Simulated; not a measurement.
Two structures of CH$_{4}$OSSi, closed shell, reached by relaxing down either side of one saddle point (PBE0-D4/def2-TZVP). Energies are electronic, without zero-point energy. Program: an electronic-structure code. Basis: def2-TZVPP and def2-QZVPP. Cores are frozen in the correlated methods. Extrapolation: Hartree–Fock as exp(−7.88 √X), correlation as X^−2.97. First:

H1  (0.252, -1.637, -2.372)
S2  (0.513, -1.661, -1.051)
C3  (-0.127, -0.025, -0.730)
Si4  (-0.025, 0.547, 1.108)
O5  (-0.593, 0.682, -1.582)
H6  (-1.409, 0.832, 1.553)
H7  (0.799, 1.779, 1.134)
H8  (0.590, -0.518, 1.938)
(Å)

Second:

H1  (-0.106, -0.309, -2.456)
S2  (0.246, -2.094, -0.654)
C3  (0.059, -0.482, -0.599)
Si4  (0.002, 0.477, 1.043)
O5  (-0.112, 0.276, -1.679)
H6  (-1.419, 0.527, 1.469)
H7  (0.510, 1.857, 0.841)
H8  (0.820, -0.252, 2.035)
(Å)

Q: Which bonds change from the first to the second?

A: CH₄OSSi ([O][C]([SiH3])[SH]) → CH₄OSSi ([OH][C]([SiH3])[S]); bonds formed: H1–O5; bonds broken: H1–S2.

Q: Give the saddle point's structure and its height above each. (To be estimated.)

A: Computed: 123.9 kJ/mol above the first and 125.1 kJ/mol above the second (CCSD(T) at an estimated basis limit (MP2 extrapolated from triple and quadruple zeta, plus CCSD(T) − MP2 in triple zeta)).
H1  (-0.045, -0.864, -2.223)
S2  (0.531, -1.849, -1.048)
C3  (0.013, -0.296, -0.636)
Si4  (-0.013, 0.517, 1.088)
O5  (-0.397, 0.320, -1.663)
H6  (-1.435, 0.773, 1.421)
H7  (0.738, 1.790, 0.985)
H8  (0.608, -0.392, 2.076)
(Å)

No T1 diagnostic of these runs exceeds 0.022.

Labels in which every atom is bracketed show which atoms are joined, not bond orders.

For scale, one of the runs: CCSD(T)/def2-TZVPP, 202 basis functions, launched by `dft run in.yaml --threads 4 --pin off --events-out ev --progress --plain --max-ram 9574MiB`. Time: 41 s of wall clock on 4 CPU threads of an Arm Neoverse V1; the host was shared. Peak host memory: 2.4 GiB.
